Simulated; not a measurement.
Q: Species: Lr37+. Configuration: [Kr] 4d10 4f14 5s2 5p4. Calculated with a radial shooting solver on a logarithmic mesh with Libxc functionals: Dirac Kohn-Sham, exchange-only PBE, spin-unpolarised, spherical densities, finite nucleus; open shells fill j = l - 1/2 first; Fermi nuclear charge, rms radius 5.95 fm (estimated from 0.836 A^(1/3) + 0.57 fm). Some entries of the table are withheld. Estimate them.

orbital,occ.,eigenvalue (hartree),<1/r> (bohr^-1),<r> (bohr)
1s1/2,2,-5677.778,152.6,0.01143
2s1/2,2,-1145.880,39.73,0.04703
2p1/2,2,-1112.987,39.88,(1)
2p3/2,4,-861.8803,26.02,(2)
3s1/2,2,-332.0617,14.24,0.1232
3p1/2,2,-316.5618,(3),0.1147
3p3/2,4,-256.8101,(4),0.1358
3d3/2,4,-232.5562,10.40,0.1162
3d5/2,6,-221.3309,9.758,0.1222
4s1/2,2,-120.9303,6.157,0.2634
4p1/2,2,-113.5998,6.062,0.2595
4p3/2,4,-96.79988,4.804,0.2977
4d3/2,4,-85.29105,4.644,0.2893
4d5/2,6,-82.31581,4.419,0.2998
4f5/2,6,-67.25159,4.208,(5)
4f7/2,8,-66.38701,4.124,(6)
5s1/2,2,(7),3.032,(8)
5p1/2,2,-54.66865,2.952,0.5072
5p3/2,2,-49.10934,2.503,0.5635

A: 
(1) 2p1/2 <r> (bohr): 0.03732
(2) 2p3/2 <r> (bohr): 0.04916
(3) 3p1/2 <1/r> (bohr^-1): 14.19
(4) 3p3/2 <1/r> (bohr^-1): 10.50
(5) 4f5/2 <r> (bohr): 0.2784
(6) 4f7/2 <r> (bohr): 0.2832
(7) 5s1/2 eigenvalue (hartree): -57.95632
(8) 5s1/2 <r> (bohr): 0.5009

Cost: the calculation behind this took 0.12 s of wall time on one thread (processor not recorded).
